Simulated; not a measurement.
Results of a calculation; reference values are marked as such.
All-electron atom: Pu3+ in [Rn] 5f5. Code: a radial shooting solver on a logarithmic mesh with Libxc functionals. Model: scalar-relativistic Kohn-Sham, r2SCAN, spin-polarised, spherical densities, finite nucleus; open shells are filled with parallel spins first (spin-orbit coupling, left out, can overturn this in heavy ions); meta-GGA in the generalised Kohn-Sham scheme; Fermi nuclear charge, rms radius 5.8948 fm.

Normalised radial functions P(r) = r R(r), r in bohr:

r            6s up    6p up
0.0008288   0.0645   0.0018
0.001287    0.0842   0.0036
0.001998    0.1062   0.0073
0.003103    0.1267   0.0144
0.004817    0.1367   0.0281
0.00748     0.1206   0.0526
0.01161     0.0583   0.0920
0.01803    -0.0577   0.1419
0.028      -0.1802   0.1721
0.04348    -0.1735   0.1134
0.06697     0.0653  -0.0756
0.104       0.2863  -0.2364
0.1615     -0.0340  -0.0159
0.2507     -0.3940   0.3299
0.3893      0.2377  -0.0524
0.6044      0.4741  -0.4893
0.9385     -0.6225   0.2281
1.457      -0.9757   0.9108
2.263      -0.3694   0.5874
3.513      -0.0379   0.1226
5.455      -0.0007   0.0062

6s up: eigenvalue -77.677 eV, 5 radial nodes at r = 0.0148, 0.0611, 0.157, 0.345, 0.749 bohr, <r> = 1.40 bohr, 90 % of the charge inside 1.98 bohr. 6p up: eigenvalue -49.320 eV, 4 radial nodes at r = 0.0578, 0.164, 0.377, 0.851 bohr, <r> = 1.70 bohr, 90 % of the charge inside 2.43 bohr.

Timing: the run behind this needed 0.22 s (wall time) on one thread (processor not recorded).
